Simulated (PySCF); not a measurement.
B3LYP has the VWN-RPA correlation part, as in Gaussian. Delta-SCF ions had no search for a lower state. Excitations are Tamm–Dancoff values on a coarser integration grid. The basis has no diffuse functions, so Rydberg states are missing or too high.

Z-matrix (Å, degrees):
```
B
O 1 1.3477
C 2 1.4109 1 122.28
H 3 1.0922 2 109.03 1 120.96
H 3 1.0922 4 108.60 2 -118.70
H 3 1.0938 4 109.38 5 -119.30
H 1 1.2081 2 118.36 3 -0.02
C 1 1.5603 7 122.03 2 -179.96
H 8 1.0914 1 113.38 7 -179.61
H 8 1.0957 9 108.74 1 -122.97
H 8 1.0958 9 108.69 10 -114.22
```
Charge 0, spin multiplicity 1.

**Question.** What is the computed brightest of the four lowest singlets (TDA), HOMO, S1 excitation (TDA), total energy and vertical ionisation energy (Delta-SCF) (B3LYP-D3(BJ)/def2-TZVP // PBE0-D4/def2-TZVP in PySCF)?

**Answer.** 
brightest of the four lowest singlets (TDA): 8.25 eV
HOMO: -8.17 eV
S1 excitation (TDA): 6.69 eV
total energy: -180.6321 Ha
vertical ionisation energy (Delta-SCF): 10.67 eV
